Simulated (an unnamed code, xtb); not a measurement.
One start relaxed at several levels (xtb for GFN2-xTB, else the unnamed code in def2-TZVP; correlated levels with the program's default frozen cores; the unnamed code runs restricted): TiH4, start shape: tetrahedral.

```xyz
5

Ti     0.0000     0.0000     0.0000
H      0.5867     1.2436     1.3090
H     -0.2900     0.9023    -1.6450
H     -1.6203    -0.8059     0.5740
H      1.3236    -1.3400    -0.2379
```
Charge 0, spin multiplicity 1.

Bonds are judged by distance (1.2 times the sum of covalent radii, 1.32 for bridging hydrogen, 1.5 where pieces are held stiffly; atoms across a flat four-ring of two O, N, S or halogen bridges, and doubly bridged s-block atoms, are not joined).

```tsv
level	first stationary point	lowering from it (kcal/mol)	final structure	point group	Ti–H bonds (Å)	lowest mode (cm⁻¹)	rough cost (core-s, shared machine)
GFN2-xTB	minimum	0.0	same bonds, tetrahedral	Td	1.731	630	-
HF	minimum	0.0	same bonds, tetrahedral	Td	1.692	542	10
MP2	minimum	0.0	same bonds, tetrahedral	Td	1.685	483	10
CCSD(T)	minimum	0.0	same bonds, tetrahedral	Td	1.698	479	60
```

MP2, CCSD(T): Frozen core orbitals: 5, fewer than the noble-gas cores hold.
